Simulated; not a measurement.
Values are calculated unless marked as measured or tabulated.
Species: the strontium ion Sr+. Configuration: [Ar] 3d10 4s2 4p4 5s1 5p2 (not the ground configuration).

Code: a radial shooting solver on a logarithmic mesh with Libxc functionals. Model: Dirac Kohn-Sham, Wu-Cohen GGA, spin-unpolarised, spherical densities, finite nucleus; open shells are shared between the two j in proportion to 2j + 1; Fermi nuclear charge, rms radius 4.224 fm.

Energy parts (eV):
| part | energy |
|---|---|
| total | -86448.224 |
| kinetic | 89049.485 |
| electron-nucleus | -207885.032 |
| Hartree | 35209.046 |
| exchange-correlation | -2821.723 |

Orbitals (lengths in bohr, moments of r in powers of bohr; r(90%) holds 90 % of the orbital's charge):
| orbital | occ. | eigenvalue (eV) | <1/r> | <r^4> | r(90%) |
|---|---|---|---|---|---|
| 1s1/2 | 2 | -15951.30 | 38.99 | 0.00001103 | 0.0701 |
| 2s1/2 | 2 | -2179.459 | 8.778 | 0.002121 | 0.267 |
| 2p1/2 | 2 | -1986.199 | 8.752 | 0.001435 | 0.241 |
| 2p3/2 | 4 | -1917.768 | 8.412 | 0.001574 | 0.247 |
| 3s1/2 | 2 | -355.9731 | 2.935 | 0.1212 | 0.730 |
| 3p1/2 | 2 | -285.7292 | 2.827 | 0.1321 | 0.747 |
| 3p3/2 | 4 | -275.2179 | 2.745 | 0.1432 | 0.762 |
| 3d3/2 | 4 | -151.7036 | 2.524 | 0.1809 | 0.802 |
| 3d5/2 | 6 | -149.8659 | 2.503 | 0.1859 | 0.808 |
| 4s1/2 | 2 | -60.0219 | 1.033 | 5.645 | 1.90 |
| 4p1/2 | 1.33333 | -41.7034 | 0.9216 | 9.007 | 2.14 |
| 4p3/2 | 2.66667 | -40.3408 | 0.9015 | 9.699 | 2.18 |
| 5s1/2 | 1 | -12.4976 | 0.3902 | 221.1 | 4.76 |
| 5p1/2 | 0.666667 | -8.5312 | 0.3301 | 428.4 | 5.61 |
| 5p3/2 | 1.33333 | -8.3396 | 0.3250 | 453.2 | 5.69 |

The highest occupied level is 5p3/2 at -8.340 eV. Summed over all electrons, <r^2> = 66.39 bohr^2, which gives a Langevin (diamagnetic) susceptibility term of -52.6 x 10^-6 cm^3/mol.

Cost: the run behind this took 0.15 s (wall time) on one thread (processor not recorded).
